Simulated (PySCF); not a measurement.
## Electron correlation in Po⁺ (polonium, charge +1)

[Xe] 4f14 5d10 6s2 6p3, high-spin 4S determinant. Calculation: PySCF 2.14, in cc-pVDZ-PP with ECP60MDF; a scalar-relativistic core potential. Frozen: 5s2 5p6 5d10; 5 electrons correlated.

MP2 pair energies summed by pair of shells (mhartree):

```json
{"pair": "6s-6p", "energy": "-24.25", "share (%)": "65.3"}
{"pair": "6p-6p", "energy": "-8.80", "share (%)": "23.7"}
{"pair": "6s-6s", "energy": "-4.10", "share (%)": "11.0"}
```

Total MP2 correlation energy: -37.15 mhartree.

Same-spin part -10.70 and opposite-spin part -26.45 mhartree; SCS-MP2 scales them by 1/3 and 6/5 to -35.31 mhartree.

```csv
level,correlation energy (mhartree)
CCSD,-46.75
(T),-0.33
CCSD(T),-47.08
```

Diagnostics: T1 = 0.0038, D1 = 0.0076, largest double amplitude 0.049.

Spin-orbit coupling is strong in this species (close to jj coupling), so the high-spin LS determinant is a model state, not a physical level.

Cost of the coupled-cluster step: 0.07 s of wall time on 1 thread of Neoverse-V2 (shared host), for 5 correlated electrons.

Iterations:

```
CC2 = 0
CCSD nocc = (np.int64(4), np.int64(1)), nmo = (14, 14)
frozen orbitals [[0, 1, 2, 3, 4, 5, 6, 7, 8], [0, 1, 2, 3, 4, 5, 6, 7, 8]]
max_cycle = 100
direct = 0
conv_tol = 1e-08
conv_tol_normt = 1e-06
diis_space = 8
diis_start_cycle = 0
Init t2, MP2 energy = -0.0371533034028659
Init E_corr(UCCSD) = -0.0371533034124669
cycle = 1  E_corr(UCCSD) = -0.0446489823684825  dE = -0.00749567896  norm(t1,t2) = 0.0316945
cycle = 2  E_corr(UCCSD) = -0.0462369857737501  dE = -0.00158800341  norm(t1,t2) = 0.0081127
cycle = 3  E_corr(UCCSD) = -0.046756903993226  dE = -0.000519918219  norm(t1,t2) = 0.00243899
cycle = 4  E_corr(UCCSD) = -0.0467489654297631  dE = 7.93856346e-06  norm(t1,t2) = 0.000247461
cycle = 5  E_corr(UCCSD) = -0.0467495845874447  dE = -6.19157682e-07  norm(t1,t2) = 1.98399e-05
cycle = 6  E_corr(UCCSD) = -0.0467493991166574  dE = 1.85470787e-07  norm(t1,t2) = 3.00199e-06
cycle = 7  E_corr(UCCSD) = -0.046749450276774  dE = -5.11601166e-08  norm(t1,t2) = 5.827e-07
cycle = 8  E_corr(UCCSD) = -0.0467494438600412  dE = 6.41673276e-09  norm(t1,t2) = 8.33203e-08
UCCSD converged
E(UCCSD) = -236.4999448355045  E_corr = -0.04674944386004125
UCCSD(T) correction = -0.000331944892710956
```

Spin-orbit coupling is strong in this species, so the high-spin LS determinant is a model state.
